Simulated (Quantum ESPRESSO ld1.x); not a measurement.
Bk2+, configuration [Rn] 5f9. Calculated with ld1.x of Quantum ESPRESSO 7.5: Dirac Kohn-Sham, PBEsol, spin-unpolarised, spherical densities, point nucleus; open shells are shared between the two j in proportion to 2j + 1.

Spin-orbit splittings of the eigenvalues, e(l+1/2) - e(l-1/2), with zeta = 2 splitting/(2l+1) and mean radii in bohr:

shell  occ.  splitting (eV)  zeta (eV)  <r> j=l-1/2  <r> j=l+1/2
2p        6            5000       3333      0.04176      0.05271
3p        6            1168      778.8       0.1271       0.1467
3d       10           229.3      91.70       0.1261       0.1318
4p        6           312.8      208.5       0.2909       0.3289
4d       10           56.32      22.53       0.3235       0.3345
4f       14           15.33      4.379       0.3190       0.3243
5p        6           78.83      52.55       0.6217       0.7023
5d       10           11.70      4.681       0.7744       0.8025
5f        9           1.469     0.4198        1.205        1.249
6p        6           12.24      8.158        1.487        1.747
6d        0          0.7510     0.3004        2.617        2.747

Run time: the calculation behind this needed 1.2 s of wall time on one thread (processor not recorded).
